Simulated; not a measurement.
Reactions of CH5SSb, SMILES `[CH3][SbH][SH]`.

Computed with an electronic-structure code on PBE0-D4/def2-TZVP structures; ΔE is electronic, products minus reactants. CBS: MP2 limit from def2 TZ/QZ plus the TZ coupled-cluster correction, frozen cores. This one scheme is used for every species, atoms too. DFT in def2-TZVPP. No spin–orbit coupling; open shells (•) take unrestricted orbitals. Spin–orbit coupling would lower the free atoms: a little for C, S. Elements past krypton have def2 core potentials. For Sb, Sn outer-core shells are correlated without core-valence functions, so the limit isn't a true one: a few kJ/mol of doubt a bond, and 10 to 20 or more in all where bonds break to atoms. One conformer a species, not always the lowest.

| reaction | r2SCAN-D4 (kcal/mol) | B2PLYP (kcal/mol) | MP2/CBS(def2) (kcal/mol) |
| --- | --- | --- | --- |
| `[CH3][SbH][SH]` + `NC[SiH2]N` → `CN[SiH2]CN` + `[SH][SbH2]` | 15.7 | 15.8 | 18.7 |
| `[CH3][SbH][SH]` + `C[SiH2][SnH2][F]` → `C[SiH2][SbH][SH]` + `[CH3][SnH2][F]` | -3.6 | -3.4 | -5.1 |
| `[CH3][SbH][SH]` + `C=C(F)CS` → `[F][SbH][SH]` + `C=C(C)CS` | -23.6 | -24.1 | -26.0 |
| `[CH3][SbH][SH]` + `F[SiH](F)S` → `[CH3][SbH2]` + `F[Si](F)(S)S` | -3.8 | -2.1 | -1.4 |
| `[CH3][SbH][SH]` + `NCSS` → `[SH][SbH2]` + `CNCSS` | 11.4 | 11.8 | 14.2 |
| `[CH3][SbH][SH]` → C• + 5 H• + S• + Sb• | 576.6 | 568.6 | 575.8 |
| `[CH3][SbH][SH]` + H₂O → `[CH3][SbH][OH]` + H₂S | 10.2 | 9.5 | 12.3 |
| `[CH3][SbH][SH]` + `CCO` → `CC[O][SbH][CH3]` + H₂S | 10.1 | 9.7 | 9.8 |
| `[CH3][SbH][SH]` + `CC` → `C[CH2][SbH][SH]` + CH₄ | -1.2 | -0.7 | -2.3 |
| `[CH3][SbH][SH]` → `[CH2]` (triplet) + `[SH][SbH2]` | 104.0 | 107.4 | 115.0 |

(1) Give the CCSD(T)/CBS values in the same order. (An estimate is asked.)

Largest T1 diagnostic: 0.014, for `[F][SbH][SH]`.

Answers

(1) Computed: 16.9, -4.3, -24.6, -2.0, 12.8, 579.5, 11.0, 9.2, -1.6, 110.7 kcal/mol.

Wall-clock times of runs on species here (3 to 15 atoms): PBE0-D4/def2-TZVPP single point (24 runs), 0.2 to 4.8 s each on 2 to 4 threads, plus one NVIDIA H100 GPU for one of the runs; PBE0-D4/def2-TZVP vibrational analysis (17 runs), 0.8 s to 2.2 min each on 2 to 4 threads. They ran on various AMD EPYC, Arm Neoverse and Intel Xeon processors (where recorded). Some hosts and some GPUs were shared, and the program was a development build.
